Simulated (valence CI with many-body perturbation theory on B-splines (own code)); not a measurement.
## Db+: key properties

Level of theory: valence CI with perturbative core correlation (CI+MBPT): four valence electrons over a frozen Dirac-Fock core [Rn] 5f14, a basis of 7 s, 7 p, 8 d, 6 f, 4 g, 1 h functions for each j, with the one-electron correlation potential Σ1 (screened to all orders), the two-electron term Σ2, the three-electron term Σ3, Breit, model QED; selected single and double excitations, second order for the rest, scaled by the run's own slope (own B-spline code, finite nucleus).

For open d shells near neutrality this method errs by about 400 cm⁻¹ on average, and by 1,000 to 3,000 in the worst levels.

Names give the largest LS component (configuration and term), which can be under half, so a name can repeat, a term be missing and a line seem to break the LS rules; names also repeat where a configuration has a term twice.

Rates and lifetimes use the calculated energies. Strong lines usually hold to 10 to 20 %, long lifetimes can be off by a factor of two.

Q: What is the ground level?

A: 6d2 7s2 3F_2, composition 74 % 6d2 7s2 3F + 15 % 6d2 7s2 1D, g = 0.742.

Q: What are the static dipole polarisabilities of the lowest levels?

A: 6d2 7s2 3F_2 43.3 (tensor -0.58); 6d2 7s2 3P_0 45.0; 6d2 7s2 3F_3 43.1 (tensor -0.25); 6d2 7s2 3P_2 44.6 (tensor 0.51) bohr³, of which the core gives 3.69.

Q: How well does LS coupling describe the low levels?

A: Among the lowest 20 levels the leading LS term, summed over configurations, holds 68 % on average. For single configurations the figures are 60 % in LS and 58 % in jj coupling. Terms mix most in the J = 4 level at 2.293 eV, where the leading one holds 40 %.

Q: Among levels below 4.415 eV, which E1 lines absorb most strongly from the ground level?

A: to 6d2 7s 7p 5G°_3 at 329.6 nm, f = 0.0227; to 6d2 7s 7p 5G°_2 at 335.8 nm, f = 0.0134; to 6d 7s2 7p 3D°_1 at 345.1 nm, f = 0.00954.

Q: What is the ionisation energy?

A: 15.721 eV; NIST lists 14 ± 1.6 eV (theoretical).

Run time: the calculation behind this took 2.9 min (wall time) on one thread of Arm Neoverse V1. The host was shared, so the time is rough.
